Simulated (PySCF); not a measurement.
C4H4BN, SMILES B1(C=NC1)C#C.

Coordinates come from a B3LYP-D3(BJ)/def2-SVP optimisation. The structure was generated by enumeration, and PubChem lists no compound with its InChIKey, so it may never have been made.

Calculation: B3LYP-D3(BJ)/def2-SVP run with PySCF.

Frequencies are harmonic and unscaled.

```tsv
mode	ν (cm⁻¹)	IR (km/mol)	moving atoms (share of kinetic energy)
1	120	13.6	N 42 %, C 28 %, B 20 %, H 10 %
2	161	0.9	C 62 %, H 23 %, B 14 %
3	266	25.1	C 70 %, H 15 %, N 14 %
4	461	5.2	C 68 %, H 24 %
5	496	7.7	C 57 %, H 27 %
6	598	6.1	C 44 %, B 38 %, H 15 %
7	691	39.6	H 75 %, C 25 %
8	760	83.5	N 31 %, H 30 %, C 28 %, B 11 %
9	786	20.5	H 73 %, C 27 %
10	817	11.4	C 37 %, H 29 %, N 18 %, B 16 %
11	919	12.3	H 74 %, C 21 %
12	930	9.8	C 49 %, H 34 %, B 10 %
13	1015	15.3	B 50 %, H 24 %, C 23 %
14	1104	21.1	H 79 %, C 12 %
15	1158	17.9	H 62 %, C 20 %, B 12 %
16	1206	62.0	H 50 %, B 22 %, C 20 %, N 8 %
17	1339	97.7	B 36 %, C 31 %, H 30 %
18	1447	5.9	H 84 %, C 13 %
19	1562	3.6	C 49 %, N 43 %, H 8 %
20	2164	83.9	C 89 %, H 9 %
21	3075	20.7	H 95 %
22	3143	7.2	H 90 %, C 10 %
23	3157	15.8	H 91 %, C 9 %
24	3458	51.8	H 86 %, C 14 %
```
